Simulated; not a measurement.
Stepwise reaction of `FC(F)(F)[O][GeH2][O]C(F)(F)F` with hydrogen fluoride, as a gas-phase model of exchange steps in deposition or etching. ΔE in kJ/mol.

Gas-phase electronic energies from the program, PBE0-D4/def2-TZVP geometries. CCSD(T)/CBS adds triple-zeta CCSD(T) − MP2 to the extrapolated MP2 energy (def2 sets, frozen cores). This one scheme is used for every species. Functionals use def2-TZVPP. B3LYP here is the variant with VWN-RPA as its local correlation; programs differ in this. For Ge outer-core shells are correlated without core-valence functions, which leaves a few kJ/mol of doubt a bond. Scalar relativity is left out up to krypton. One conformer a species, not always the lowest.

```
step                                                                     reaction  PBE-D4  B3LYP-D4  ωB97M-V  CCSD(T)/CBS
   1  `FC(F)(F)[O][GeH2][O]C(F)(F)F` + H–F → `[F][GeH2][O]C(F)(F)F` + `OC(F)(F)F`   -29.8     -28.7    -28.9        -22.3
```

(1) Give the row of step 2, `[F][GeH2][O]C(F)(F)F` + H–F → `[F][GeH2][F]` + `OC(F)(F)F`. (Estimate.)

(2) By hand: ΔE of the 2 steps together at CCSD(T)/CBS.

Results:

(1) The program gave:
```tsv
step	reaction	PBE-D4	B3LYP-D4	ωB97M-V	CCSD(T)/CBS
2	`[F][GeH2][O]C(F)(F)F` + H–F → `[F][GeH2][F]` + `OC(F)(F)F`	-31.0	-29.4	-30.0	-23.0
```

(2) (-22.3) + (-23.0) = -45.3 kJ/mol, or -22.6 kJ/mol a step.

In ΔE the steps differ by no more than 0.7 kJ/mol. All are downhill at CCSD(T)/CBS. PBE-D4 differs from CCSD(T)/CBS by -8.0 to -7.5 kJ/mol a step. Only this route is followed, and other bonds may react first. Isolated molecules leave out the surface, adducts and barriers. Largest T1 diagnostic: 0.012.

Wall-clock times of runs on species here (2 to 13 atoms): PBE-D4/def2-TZVPP single point (5 runs), 0.2 to 6 s each on 2 to 4 threads, plus one NVIDIA H100 GPU for one of the runs; PBE0-D4/def2-TZVP vibrational analysis (4 runs), 1.2 s to 2.3 min each on 2 to 4 threads, plus one NVIDIA H100 GPU for one of the runs. The processor was AMD EPYC 7R13 (where recorded). Some hosts and some GPUs were shared, so the times are rough. The program was a development build.
